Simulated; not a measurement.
Reactions of C3H6SSi (`C=C([SiH3])C=S`).

Computed with an electronic-structure code on PBE0-D4/def2-TZVP structures; ΔE is electronic, products minus reactants. CCSD(T)/CBS is the MP2 limit (def2-TZVPP, def2-QZVPP) plus CCSD(T) − MP2 in def2-TZVPP, frozen cores. This one scheme is used for every species, atoms too. Functionals use def2-TZVPP. B3LYP here is the variant with VWN-RPA as its local correlation; programs differ in this. Open shells (•) are unrestricted, without spin–orbit coupling. Spin–orbit coupling would lower the free atoms: a little for C, S, Si. Bonds to As are less sure, by a few kJ/mol each and by 10 to 20 or more in all where they break to atoms, as the def2 sets lack core-valence functions. Scalar relativity is left out up to krypton. One conformer a species, not always the lowest.

| reaction | CCSD(T)/CBS(def2) (kcal/mol) |
| --- | --- |
| `C=C([SiH3])C=S` + NH₃ → `C=C(N)[SiH3]` + `C=S` | 11.5 |
| `C=C([SiH3])C=S` + H₂ → `C=CC=S` + SiH₄ | -8.4 |
| `C=C([SiH3])C=S` + `CO[AsH2]` → `CO[AsH][SiH3]` + `C=CC=S` | ? |
| `C=C([SiH3])C=S` → `C=C1C[SiH2]S1` | -28.5 |
| `C=C([SiH3])C=S` + `CF` → `C=C(C=S)CF` + SiH₄ | 0.6 |
| `C=C([SiH3])C=S` + `[BH2][AlH][OH]` → `[BH2][AlH][O][SiH3]` + `C=CC=S` | -29.2 |
| `C=C([SiH3])C=S` → 3 C• + 6 H• + S• + Si• | ? |
| `C=C([SiH3])C=S` + `B[Si](O)(F)Cl` → `B[Si](F)(Cl)O[SiH3]` + `C=CC=S` | -28.3 |
| `C=C([SiH3])C=S` → `C=CC([SiH3])=S` | ? |
| `C=C([SiH3])C=S` + H₂O → `OC=S` + `C=C[SiH3]` | 5.8 |

Fill in the missing values. (An estimate is asked.)

The calculation gave: `C=C([SiH3])C=S` + `CO[AsH2]` → `CO[AsH][SiH3]` + `C=CC=S`: -7.5 kcal/mol; `C=C([SiH3])C=S` → 3 C• + 6 H• + S• + Si•: +983.5 kcal/mol; `C=C([SiH3])C=S` → `C=CC([SiH3])=S`: +0.5 kcal/mol.

Largest T1 diagnostic: 0.018, for `OC=S`.

Wall-clock times of runs on species here (2 to 11 atoms): PBE0-D4/def2-TZVPP single point (20 runs), 0.05 to 8 s each on 2 to 4 threads; PBE0-D4/def2-TZVP vibrational analysis (15 runs), 0.15 s to 13 min each on 2 threads. They ran on various AMD EPYC, Arm Neoverse and Intel Xeon processors (where recorded). Some hosts were shared, and the program was a development build.
